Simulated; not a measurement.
**CHBSi2: where a starting geometry ends**

The starting geometry of this gas-phase singlet was optimised with GFN2-xTB.

```yaml
atoms:
  - { symbol: C, position_ang: [-0.6066, -0.3104, -1.0450] }
  - { symbol: B, position_ang: [0.6041, -0.9818, -0.8633] }
  - { symbol: Si, position_ang: [-0.8703, -0.3461, 0.8682] }
  - { symbol: Si, position_ang: [1.2147, -1.4804, 0.9112] }
  - { symbol: H, position_ang: [-1.2735, 0.1154, -1.7749] }
```

Question: Predict what becomes of its bonds when it is optimised with PBE0-D3(BJ)/pcseg-1.

Answer: A new bond forms, giving a structure given below by its coordinates. Contacts that close: B2–Si3 (2.36 → 2.12 Å).

The energy falls by 0.41 eV over 7 steps:

```
step  E − E(last) (eV)
   1             0.410
   2             0.057
   3             0.004
   4             0.001
   5             0.000
   6             0.000
   7             0.000
```

Final geometry (Å):

```xyz
5

C    -0.6669   -0.2781   -1.0530
B     0.5222   -0.9548   -0.6971
Si   -0.8583   -0.3459    0.7930
Si    1.3455   -1.5498    0.9112
H    -1.2741    0.1253   -1.8579
```

Frequencies at the end are all real (lowest 174 cm⁻¹). Run with an electronic-structure code, 32 s on 1 thread of Intel(R) Xeon(R) Processor @ 2.50GHz (Skylake/Cascade Lake), with other jobs on the host.
